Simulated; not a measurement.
## A geometry optimisation of CH2MgNSi with B3LYP-D3(BJ)/6-311G**

The starting geometry of this gas-phase doublet was optimised with GFN2-xTB; its bonds are those of `[C]1=N[SiH2][Mg]1`.

```xyz
6

C    -1.5527   -1.0362    0.4038
Mg    0.6506   -0.8185    1.1495
N    -1.2301   -0.3949   -0.5406
Si    0.2438    0.3922   -1.1384
H    -0.3052    1.7587   -1.3781
H     0.2671   -0.1762   -2.5174
```

Task: Where would you expect an optimisation with B3LYP-D3(BJ)/6-311G** to take it?

Result: A bond breaks, giving a structure given below by its coordinates. Contacts that open: C1–Mg2 (2.34 → 4.35 Å).

The energy falls by 0.46 eV over 14 steps:

| step | E − E(last) (eV) |
| --- | --- |
| 1 | 0.463 |
| 2 | 0.337 |
| 4 | 0.245 |
| 5 | 0.169 |
| 7 | 0.077 |
| 8 | 0.028 |
| 10 | 0.007 |
| 11 | 0.001 |
| 13 | 0.000 |
| 14 | 0.000 |

Final geometry (Å):

```yaml
atoms:
  - { symbol: C, position_ang: [-2.4265, -1.0153, -0.0780] }
  - { symbol: Mg, position_ang: [1.7375, -0.4210, 1.0149] }
  - { symbol: N, position_ang: [-1.4723, -0.4804, -0.5097] }
  - { symbol: Si, position_ang: [0.0808, 0.2483, -0.9700] }
  - { symbol: H, position_ang: [-0.2190, 1.6964, -1.1550] }
  - { symbol: H, position_ang: [0.3730, -0.3031, -2.3234] }
```

Frequencies at the end are all real (lowest 66 cm⁻¹). Open shells are spin-unrestricted. Run with an electronic-structure code, 47 s on 2 threads of Intel(R) Xeon(R) Processor @ 2.70GHz, with other jobs on the host.
